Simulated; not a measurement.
Effect of the nuclear size on neutral flerovium, [Rn] 5f14 6d10 7s2 7p2. All-electron calculation, Dirac Kohn-Sham, relativistic LDA (MacDonald-Vosko exchange, VWN5 correlation), spin-unpolarised, spherical densities, finite nucleus; open shells are shared between the two j in proportion to 2j + 1; Fermi nuclear charge, rms radius 6.1 fm. Program: a radial shooting solver on a logarithmic mesh with Libxc functionals. The rms radius is varied about that value; shifts are against it.

| rms radius (fm) | total energy shift (eV) | density at nucleus (e/bohr^3) | 1s1/2 shift (meV) | 2s1/2 shift (meV) | 6s1/2 shift (meV) | 6p1/2 shift (meV) | 7s1/2 shift (meV) | 7p1/2 shift (meV) | 7p3/2 shift (meV) |
|---|---|---|---|---|---|---|---|---|---|
| 5.2796 | -826 | 4.715e+07 | -289000 | -63100 | -334 | -48.6 | -43.2 | -1.99 | 2.32 |
| 5.8289 | -276 | 4.283e+07 | -96500 | -21000 | -111 | -16.3 | -14.4 | -0.667 | 0.775 |
| 6.1036 | 0 | 4.095e+07 | 0.000 | 0.000 | 0.000 | 0.000 | 0.000 | 0.000 | 0.000 |
| 6.36 | 258 | 3.935e+07 | 90200 | 19700 | 104 | 15.3 | 13.4 | 0.627 | -0.725 |
| 7.5807 | 1490 | 3.316e+07 | 522000 | 113000 | 599 | 88.8 | 77.3 | 3.66 | -4.21 |

Slopes of the eigenvalues against <r^2> in GHz/fm^2, as finite differences over the two radii next to the reference (eigenvalue slopes, not the field-shift constants of lines): 1s1/2 6970000, 2s1/2 1520000, 6s1/2 8040, 6p1/2 1180, 7s1/2 1040, 7p1/2 48.3, 7p3/2 -56.0.

Timing: 5 timed runs behind this needed 0.23 s of wall time each, on one thread (processor not recorded).
